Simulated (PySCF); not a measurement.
What settings do to a single point of Ce(CN)3

The sound run of Ce(CN)3 (singlet in the valence; each metal's 4f electrons, 1 of them, lie in its core potential, out of spins and levels) uses PySCF 2.14.0, RKS PBE0, Ce lcecp-1-SVP with ECP47, C def2-SVP, N def2-SVP; non-relativistic Hamiltonian with scalar-relativistic core potentials where named; density fitting; no spin-orbit coupling, grid (50, 194), threshold 1e-8 Eh and 55 cycles, at the relaxed geometry:

```xyz
7

Ce    0.0000    0.0000    0.0000
C     2.4613    0.0000    0.0000
N     3.6283    0.0000    0.0000
C    -1.2306    2.1315    0.0000
N    -1.8142    3.1422    0.0000
C    -1.2306   -2.1315    0.0000
N    -1.8141   -3.1422    0.0000
```

There Ce1 has a Mulliken charge of 1.49 e and the dipole about the centre of mass is 0.00 D. Each run below changes one thing and starts from free metal ions and neutral atoms unless it says otherwise; with 55 cycles, smearing, a level shift and second-order steps follow where DIIS fails, and their cycles count. Energy shifts count from the sound run. On f atoms grids over 110 angular points are at least (60, 302).

```tsv
change	outcome	cycles	energy shift (eV)	largest force component (eV/Å)	charge on Ce1 (e)	dipole about the centre of mass (D)
all coordinates × 1.12	converged	9	3.71	10.96	1.64	0.00
start from the bare core Hamiltonian, limit 70 cycles	converged	24	0.0000	0.00	1.49	0.00
threshold 0.0001	converged	5	0.0011	0.04	1.48	0.00
```

(1) How does the run with this change end: charge changed by -3, spin kept, limit 69 cycles?

Forces carry noise of the integration grid, about 0.01 to 0.03 eV/Å.

A frequency check found unstable modes (1, the lowest at -32 cm⁻¹), so the relaxed geometry is a saddle point, or these are noise. An lcecp potential fixes the number of 4f electrons, so in runs with it no electron can move into or out of that shell.

Results:

(1) outcome refused.

Run times: 5 of the runs behind this (PySCF; inputs of 7 atoms) took 5 to 29 s of wall time each (median 7.6 s), on 2 threads of Arm Neoverse V1. The hosts were shared with other jobs, which can slow a run.
